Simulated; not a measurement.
An input meant for the cluster Ti2O3⁺ (charge 1, doublet).

```yaml
crystal:
  periodic: [false, false, false]
  atoms:
    - {symbol: Ti, position_ang: [0.487943, -0.878087, 0.286200]}
    - {symbol: Ti, position_ang: [-1.236786, 0.948472, -0.722636]}
    - {symbol: O, position_ang: [1.712564, -0.191020, 0.998178]}
    - {symbol: O, position_ang: [0.128639, 0.058023, -1.328751]}
    - {symbol: O, position_ang: [-1.092371, 0.062601, 0.767008]}
basis:
  gaussian: {orbitals: pcseg-2}
total_charge: 1
magnetization: {spin_polarized: true, initial_magnetization: 1}
hamiltonian: {xc: {name: M06-2X}, dispersion: d3bjatm}
scf: {lower_state_search: off}
```

```sh
$ dft run in.yaml --threads 4 --pin off --events-out ev --progress --plain --max-ram 4787MiB
```

(1) Predict how the program answers.

Results:

(1) The program refused the input. The method's name isn't one that the program takes here.
```
Error: YAML parse error: error: line 13 column 19: hamiltonian.xc: no functional is named "M06-2X"; the names, which are not case-sensitive, are SVWN5, SPW92, PBE, PBE0, PBEsol, revPBE, revPBE0, RPBE, rPW86-PBE, HSE06, wPBEh, LC-wPBE, HISS, HF, BLYP, B3LYP, B3LYP5, BHLYP, CAM-B3LYP, r2SCAN, r2SCANh, r2SCAN0, r2SCAN50, B97, wB97, wB97X, wB97X-V, B97M-V, wB97M-V, B2PLYP, B2GP-PLYP, PBE0-DH, PBE-QIDH
11 | total_charge: 1
12 | magnetization: {spin_polarized: true, initial_magnetization: 1}
13 | hamiltonian: {xc: {name: M06-2X}, dispersion: d3bjatm}
14 | scf: {lower_state_search: off}
```

The run behind this (5 atoms in its input) lasted 0.05 s of wall time on 4 threads of Intel Xeon at 2.5 GHz. The host was shared, and the program was a development build.
